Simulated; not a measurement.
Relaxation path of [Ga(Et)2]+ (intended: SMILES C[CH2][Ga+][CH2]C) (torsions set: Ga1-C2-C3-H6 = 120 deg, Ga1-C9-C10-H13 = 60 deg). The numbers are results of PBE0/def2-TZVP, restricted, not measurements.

SMILES: C[CH2][Ga+][CH2]C
```xyz
15

Ga    -0.0961     0.0161     0.2226
C      1.6528    -0.8760     1.0531
C      1.6814    -2.3609     0.7285
H      1.6061    -0.6885     2.1320
H      2.5065    -0.3422     0.6201
H      2.5668    -2.6311     0.1504
H      0.7892    -2.6720     0.1847
H      1.7136    -2.9250     1.6613
C     -1.8280     0.9207    -0.6279
C     -1.5129     2.3258    -1.1125
H     -2.5859     0.9151     0.1637
H     -2.1399     0.2613    -1.4464
H     -0.7306     2.3266    -1.8735
H     -1.2135     2.9793    -0.2919
H     -2.4096     2.7514    -1.5640
```
Charge +1, spin multiplicity 1.

Energy above the end point at the optimiser's evaluations (trial steps that it rejected included):

(evaluation, kcal/mol): (1, 12.67); (2, 4.57); (3, 2.60); (4, 2.39); (5, 2.09); (6, 1.67); (7, 0.65); (8, 0.17); (9, 0.31); (10, 0.06); (11, 0.18); (12, 0.02); (13, 0.00); (14, 0.25); (15, 0.00); (16, 0.00)

Distances along the way (Å):

| evaluation | Ga1–C2 | Ga1–C9 | C9–C10 |
|---|---|---|---|
| 1 | 2.13 | 2.13 | 1.52 |
| 4 | 1.93 | 1.93 | 1.53 |
| 7 | 1.93 | 1.93 | 1.53 |
| 10 | 1.93 | 1.93 | 1.53 |
| 13 | 1.93 | 1.93 | 1.53 |
| 16 | 1.93 | 1.93 | 1.53 |

Outcome: the intended bonds are there; very flat minimum (lowest mode 6 cm⁻¹; its symmetry is not resolved) (C2).
